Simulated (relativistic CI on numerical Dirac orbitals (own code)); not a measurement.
**Line list: Electric-dipole lines, No XXXVI**

Computed by Dirac-Coulomb-Breit CI, orbitals from a KLI potential per configuration, model QED (radiative potential, 1s self-energy scaled to tabulated hydrogen-like ionisation energies), unscaled Slater integrals (own radial code, finite nucleus).

CI space (outside the closed core [Kr] 4d10): 4f14.5s2.5p5, 4f14.5s.5p6, 4f14.5s2.5p4.5d, 4f14.5s2.5p4.5f, 4f14.5s.5p5.5d, 4f14.5s2.5p4.5g, 4f14.5s.5p5.5f, 4f13.5s2.5p6, 4f14.5p6.5d, 4f14.5s2.5p4.6s, 4f14.5s2.5p3.5d.5f, 4f14.5s.5p4.5d2, 4f14.5s.5p5.5g. Double excitations out of closed p, d and f shells are left out; levels of such configurations are missing from the list, as are those of other unlisted configurations, and high levels can miss mixing partners.

```csv
λ vac (nm),Lower,Upper,A (s⁻¹),log gf,S velocity/length
3.2122,4f14.5s2.5p5 2P°_3/2 [1],4f14.5s2.5p4.6s 2P_3/2 [51],3.85e+12,0.38,0.92
4.2499,4f14.5s.5p6 2S_1/2 [14],4f14.5s.5p5.5d 2P°_3/2 [191],2.73e+12,0.47,0.95
4.4044,4f14.5s2.5p5 2P°_3/2 [1],4f14.5s2.5p4.5d 2P_3/2 [21],3.67e+12,0.63,0.82
4.4059,4f14.5s2.5p5 2P°_3/2 [1],4f14.5s2.5p4.5d 2S_1/2 [20],5.14e+12,0.48,0.86
4.4092,4f14.5s2.5p5 2P°_3/2 [1],4f14.5s2.5p4.5d 2D_5/2 [19],3.86e+12,0.83,0.86
4.4383,4f14.5s2.5p5 2P°_1/2 [6],4f14.5s2.5p4.5d 2D_3/2 [60],2.96e+12,0.54,0.85
5.0395,4f14.5s2.5p4.5d 4D_5/2 [3],4f14.5s.5p5.5d 2D°_3/2 [47],1.17e+12,0.25,1.06
5.0581,4f14.5s2.5p4.5d 4F_9/2 [9],4f14.5s.5p5.5d 2F°_7/2 [56],1.37e+12,0.62,1.08
5.0694,4f14.5s2.5p4.5d 2F_7/2 [5],4f14.5s.5p5.5d 2F°_5/2 [48],1.61e+12,0.57,1.09
5.1596,4f14.5s2.5p4.5d 2D_5/2 [13],4f14.5s.5p5.5d 2P°_3/2 [59],1.70e+12,0.43,1.11
5.1741,4f14.5s2.5p4.5d 2G_7/2 [18],4f14.5s.5p5.5d 2F°_5/2 [167],1.63e+12,0.60,1.07
5.1993,4f14.5s2.5p4.5d 2D_5/2 [11],4f14.5s.5p5.5d 2D°_5/2 [57],1.51e+12,0.56,1.13
5.2158,4f14.5s2.5p4.5d 2D_3/2 [7],4f14.5s.5p5.5d 2F°_5/2 [48],9.31e+11,0.36,1.07
5.2291,4f14.5s2.5p4.5d 4D_3/2 [2],4f14.5s.5p5.5d 4D°_5/2 [44],4.68e+11,0.06,1.04
5.2791,4f14.5s2.5p4.5d 4D_5/2 [3],4f14.5s.5p5.5d 4D°_5/2 [44],9.72e+11,0.39,1.06
5.2795,4f14.5s2.5p4.5d 2F_7/2 [8],4f14.5s.5p5.5d 2D°_5/2 [52],9.80e+11,0.39,1.14
5.3042,4f14.5s2.5p4.5d 2F_7/2 [5],4f14.5s.5p5.5d 4F°_7/2 [45],1.06e+12,0.55,1.13
5.4086,4f14.5s2.5p4.5d 4F_9/2 [9],4f14.5s.5p5.5d 4F°_9/2 [49],9.71e+11,0.63,1.15
5.4149,4f14.5s2.5p5 2P°_3/2 [1],4f14.5s.5p6 2S_1/2 [14],1.37e+12,0.08,1.06
6.2150,4f14.5s2.5p4.5d 4F_5/2 [17],4f14.5s2.5p4.5f 4G°_7/2 [79],8.97e+11,0.62,1.12
6.2261,4f14.5s2.5p4.5d 2G_7/2 [18],4f14.5s2.5p4.5f 2H°_9/2 [82],1.04e+12,0.78,1.14
6.2599,4f14.5s2.5p4.5d 2F_7/2 [5],4f14.5s2.5p4.5f 4G°_9/2 [34],9.90e+11,0.76,1.14
6.3056,4f14.5s2.5p4.5d 4D_5/2 [3],4f14.5s2.5p4.5f 4F°_7/2 [32],5.89e+11,0.45,1.10
6.3143,4f14.5s2.5p4.5d 4D_3/2 [2],4f14.5s2.5p4.5f 4F°_5/2 [30],4.07e+11,0.16,1.08
6.3193,4f14.5s2.5p4.5d 2D_3/2 [7],4f14.5s2.5p4.5f 2F°_5/2 [37],5.91e+11,0.33,1.09
6.7581,4f14.5s.5p6 2S_1/2 [14],4f14.5s.5p5.5d 2P°_3/2 [59],1.19e+12,0.51,0.89
6.7742,4f14.5s2.5p4.5d 2D_5/2 [26],4f14.5s2.5p4.5f 2F°_7/2 [103],8.10e+11,0.65,1.07
6.7849,4f14.5s2.5p4.5d 4D_7/2 [22],4f14.5s2.5p4.5f 4F°_9/2 [88],9.83e+11,0.83,1.08
6.8389,4f14.5s2.5p4.5d 2F_7/2 [27],4f14.5s2.5p4.5f 2G°_9/2 [107],7.88e+11,0.74,1.14
6.8391,4f14.5s2.5p4.5d 2G_9/2 [25],4f14.5s2.5p4.5f 2H°_11/2 [100],8.94e+11,0.88,1.14
6.8430,4f14.5s2.5p4.5d 4F_9/2 [9],4f14.5s2.5p4.5f 4G°_11/2 [36],9.15e+11,0.89,1.13
6.8444,4f14.5s2.5p4.5f 4G°_9/2 [34],4f14.5s.5p4.5d2 6G_11/2 [176],6.18e+11,0.72,0.73
6.8623,4f14.5s2.5p4.5d 2F_7/2 [8],4f14.5s2.5p4.5f 2G°_9/2 [35],7.05e+11,0.70,1.11
6.8680,4f14.5s2.5p4.5d 2D_5/2 [11],4f14.5s2.5p4.5f 2F°_7/2 [41],6.00e+11,0.53,1.10
6.9443,4f14.5s2.5p4.5f 2F°_7/2 [39],4f14.5s2.5p3.5d.5f 2H_9/2 [189],1.06e+12,0.89,0.69
6.9829,4f14.5s2.5p5 2P°_1/2 [6],4f14.5s2.5p4.5d 2P_1/2 [29],2.03e+12,0.47,0.73
6.9979,4f14.5s2.5p4.5f 2D°_5/2 [40],4f14.5s2.5p3.5d.5f 2G_7/2 [192],9.98e+11,0.77,0.71
7.0440,4f14.5s2.5p4.5f 4F°_7/2 [32],4f14.5s2.5p3.5d.5f 2G_9/2 [156],7.34e+11,0.74,0.76
7.0509,4f14.5s2.5p4.5f 4G°_11/2 [36],4f14.5s2.5p3.5d.5f 2I_13/2 [172],1.25e+12,1.11,0.74
7.1352,4f14.5s2.5p4.5f 4F°_5/2 [30],4f14.5s2.5p3.5d.5f 2F_7/2 [147],9.64e+11,0.77,0.76
7.1359,4f14.5s2.5p5 2P°_1/2 [6],4f14.5s2.5p4.5d 2D_3/2 [28],1.40e+12,0.63,0.77
7.2030,4f14.5s2.5p5 2P°_3/2 [1],4f14.5s2.5p4.5d 2D_5/2 [13],1.21e+12,0.75,0.80
7.3045,4f14.5s2.5p4.5d 2D_5/2 [13],4f14.5s2.5p4.5f 2F°_7/2 [39],4.16e+11,0.42,1.36
7.3374,4f14.5s2.5p5 2P°_3/2 [1],4f14.5s2.5p4.5d 2P_3/2 [12],8.62e+11,0.44,0.71
7.3774,4f14.5s2.5p4.5f 2F°_7/2 [41],4f14.5s2.5p4.5g 2G_9/2 [178],8.31e+11,0.83,0.77
```

Terms are leading LS components. Brackets give the number of a level in order of energy, since labels repeat. The list gives strong lines, with weight on those to low levels, among the lowest 200 of 748 levels, so that lines to higher ones, which can be the strongest, are missing. Levels whose partners in the same complex of configurations lie outside the list can be far off, and so can their lines. Rates are taken at the computed energies, electric ones in the length gauge. A velocity-to-length ratio far from 1 marks an uncertain rate.

At this charge energies of transitions that change n are usually good to better than 1 %, and those within a shell (Δn = 0) to a few per cent.

LS names give the leading component of a level, which can be under half, so a name can repeat, a term be missing and a line seem to break the LS rules.

Cost: the run behind this took 0.89 s on one thread of Intel Xeon 6975P-C (Granite Rapids). The host was shared with other jobs.
